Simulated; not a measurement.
Reaction (hydrogen abstraction from the Sn–H bond): `C[O][SnH2][SH]` + F• → `C[O][SnH][SH]`• + H–F

Program: an electronic-structure code. Geometries: PBE0-D4/def2-TZVP. ΔE: electronic, gas phase. CCSD(T)/CBS is the MP2 limit (def2-TZVPP, def2-QZVPP) plus CCSD(T) − MP2 in def2-TZVPP, frozen cores. This one scheme is used for every species, atoms too. Functionals use def2-TZVPP. Open shells (•) are unrestricted, without spin–orbit coupling. Spin–orbit coupling would lower the free atoms: a little for F. def2 core potentials past Kr. Bonds to Sn are less sure, by a few kJ/mol each and by 10 to 20 or more in all where they break to atoms, as the def2 sets lack core-valence functions. One conformer a species, not always the lowest.

CCSD(T)/CBS gives -2.82 eV.

(1) Another level gave -3.17 eV. Which?
A. SCS-MP2/def2-TZVPP
B. r2SCAN-D4/def2-TZVPP
C. PBE-D4/def2-TZVPP
D. B2PLYP/def2-TZVPP

Largest T1 diagnostic among the species: 0.018.

Results:

(1) C. PBE-D4 -3.17, r2SCAN-D4 -2.92, SCS-MP2/def2-TZVPP -2.74, B2PLYP -2.85 eV.

From PBE to PBE0 (25 % exact exchange), in def2-TZVPP and without D4, ΔE moves by +0.36 eV. In def2-TZVPP, CCSD(T) changes the Hartree–Fock value by −1.05 eV (the triples alone add −0.09 eV) and MP2 changes it by −1.32 eV.

CCSD(T)/CBS has its own doubt, a few kJ/mol and more with outer-core shells, so smaller differences from it don't rank the levels.

Wall times of runs on species here (2 to 10 atoms): CCSD(T)/def2-QZVPP single point, 0.75 s on 2 threads; PBE0-D4/def2-TZVP relaxation (3 runs), 0.76 to 57 s each on 2 threads, plus one NVIDIA H100 GPU for 2 of the runs. The processor was AMD EPYC 7R13 (where recorded). Some hosts and some GPUs were shared, and the program was a development build.
